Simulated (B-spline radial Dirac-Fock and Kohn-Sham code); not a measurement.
# At: input and output of one calculation

ΔSCF core binding energies without Breit or QED terms, calculated with a radial finite-basis atomic code. Keys: rel is the Hamiltonian (dirac, or spin-free x2c and nr, where L3 and M5 stand for the whole 2p and 3d shells), method is hf or an exchange,correlation pair (spin-unpolarised, also for the hole states), nuc the nuclear model, radius_factor scales its radius, rmax is the box in bohr, h the logarithmic mesh step, order the B-spline order, points the quadrature points per cell, c_factor scales the speed of light, and damp, ndamp, maxit and tol steer the iteration. The run stops when the commutator error falls below 10·tol·max(1, Z/10), or the numerical noise floor, and the energy has settled to about 1e-8 Ha; the virial ratio is −V/T.

Input (task.json):

```json
{"items": [{"Z": 85, "q": 0, "cfg": [[1, 0, 2], [2, 0, 2], [2, 1, 6], [3, 0, 2], [3, 1, 6], [3, 2, 10], [4, 0, 2], [4, 1, 6], [4, 2, 10], [4, 3, 14], [5, 0, 2], [5, 1, 6], [5, 2, 10], [6, 0, 2], [6, 1, 5]], "A": 210, "rrms": 5.5391, "do": "settings", "holes": ["K", "L3", "M5"],
  "settings": [{"rel": "dirac", "method": "b88,lyp", "nuc": "fermi", "radius_factor": 1.2, "rmax": 45.0, "h": 0.3, "order": 8, "points": 10, "c_factor": 2.0, "maxit": 60, "damp": 0.5, "ndamp": 3, "tol": 1e-08}]}]}
```

Command: `python xray2_run.py task.json out`

Ground-state iterations:

```
iter   energy (Ha)        error
   1   -21619.91105928  4.26e+00
   2   -21620.37510089  2.46e-01
   3   -21620.91630939  3.21e-02
   4   -21620.92524170  1.53e-02
   5   -21620.92600221  3.71e-03
   6   -21620.92612086  9.80e-04
   7   -21620.92614171  2.42e-04
   8   -21620.92614242  3.63e-05
   9   -21620.92614245  1.26e-05
  10   -21620.92614246  4.47e-08
```

The ground state converged in 10 iterations, with total energy -21620.92614 Ha, virial ratio 1.96749 and highest orbital energy -6.41 eV. ΔSCF binding energies: K (1s) 87951.1 eV, L3 (2p3/2) 14130.3 eV, M5 (3d5/2) 2829.8 eV.
